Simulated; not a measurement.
`C=[C]([AlH2])SC` + `[SiH3][SeH]` → `[AlH2][Se][SiH3]` + `C=CSC` at 500 K and 1 bar (ligand exchange at the Al–C bond).

Calculated with an electronic-structure code (gas phase, PBE0-D4/def2-TZVP geometries, no zero-point term in ΔE). CCSD(T)/CBS is the MP2 limit (def2-TZVPP, def2-QZVPP) plus CCSD(T) − MP2 in def2-TZVPP, frozen cores. For Se outer-core shells are correlated without core-valence functions, which leaves a few kJ/mol of doubt a bond. Scalar relativity is left out up to krypton. One conformer a species, not always the lowest.

```tsv
species	CCSD(T)/CBS energy (Eh)	H − E (kJ/mol)	S (J/(mol·K))
`C=[C]([AlH2])SC`	-758.12003	273.6	443.8
`[SiH3][SeH]`	-2692.20088	115.2	325.5
`[AlH2][Se][SiH3]`	-2934.85173	147.2	401.9
`C=CSC`	-515.51530	250.2	366.0
```

H − E and S are ideal-gas, rigid-rotor, harmonic terms from PBE0-D4/def2-TZVP, for one conformer and one mirror image of each species. 1 Eh = 2625.50 kJ/mol, R = 8.31446 J/(mol·K).

By hand: ΔE, ΔH, ΔS and ΔG.

ΔE = (-2934.85173) + (-515.51530) − (-758.12003) − (-2692.20088) = -0.04612 Eh = -121.1 kJ/mol. Δ(H − E) = 147.2 + 250.2 − 273.6 − 115.2 = 8.6, so ΔH = -112.5 kJ/mol. ΔS = 401.9 + 366.0 − 443.8 − 325.5 = -1.4 J/(mol·K). ΔG = -112.5 − 500 × (-1.4)/1000 = -111.8 kJ/mol.

By hand: the equilibrium constant, and the temperature at which ΔG would vanish if ΔH and ΔS stayed fixed.

log₁₀ K = −ΔG/(RT ln 10) = 11.7. ΔG = 0 at ΔH/ΔS = 80357 K, far beyond where these terms or the molecules hold.

The number of gas molecules stays the same, so ΔS is small and ΔH decides. A doubt of 5 kJ/mol in ΔE shifts log₁₀ K by 0.5 here. Other conformers and mirror images would add mixing entropy, several J/(mol·K) or more a flexible species. Modes under 60 cm⁻¹, often nearly free rotors, make the harmonic entropy too high. These are equilibria of isolated gas molecules and say nothing of rates. Largest T1 diagnostic: 0.012 (customary marks: 0.02 for closed shells, 0.045 for open ones).

Wall times of runs on species here (6 to 12 atoms): PBE0-D4/def2-TZVPP single point (4 runs), 1.4 to 4.4 s each; MP2/def2-QZVPP single point (4 runs), 7.5 to 31 s each; PBE0-D4/def2-TZVP relaxation (4 runs), 6.5 to 77 s each; CCSD(T)/def2-TZVPP single point (4 runs), 10 s to 2.9 min each; PBE0-D4/def2-TZVP vibrational analysis (4 runs), 33 s to 3.4 min each. They ran on 2 to 4 threads of Arm Neoverse V1 (where recorded). Some hosts were shared, so the times are rough. The program was a development build.
